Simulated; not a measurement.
Starting geometry of a relaxation: GeHF, start shape: linear.

```xyz
3

Ge     0.0000     0.0000     0.0851
H      0.0000     0.0000     1.5681
F      0.0000     0.0000    -1.6532
```
Charge 0, spin multiplicity 1.

Method: frozen-core CCSD(T)/def2-TZVP, restricted.

After 7 energy evaluations the energy has fallen by 67.7 kJ/mol and the intended bonds are there, in a shape that is linear. The end point (C∞v): saddle of order 2, 1358i, 1358i cm⁻¹. The lowest imaginary mode moves mainly H2. The symmetry of the start probably held the run here.
Followed downhill from there, the structure relaxes by a further 305.0 kJ/mol and now the bonds are those of the previous point, in a shape that is bent, 95° (now against before: Ge–H 1.60 against 1.79 Å; F–Ge 1.75 against 1.87 Å; sorted bond angles differing by up to 85°). The end point (Cs): minimum.

Final distances Ge1–H2 1.599 Å, Ge1–F3 1.753 Å; angles at Ge1 95°.

The log notes that the restricted HF determinant, a minimum among restricted ones, is lowered by spin polarisation, as is common in HF with low-lying triplets, stretched bonds or diradicals. Bonds are judged by distance (1.2 times the sum of covalent radii, 1.32 for bridging hydrogen, 1.5 where pieces are held stiffly; atoms across a flat four-ring of two O, N, S or halogen bridges, and doubly bridged s-block atoms, are not joined).
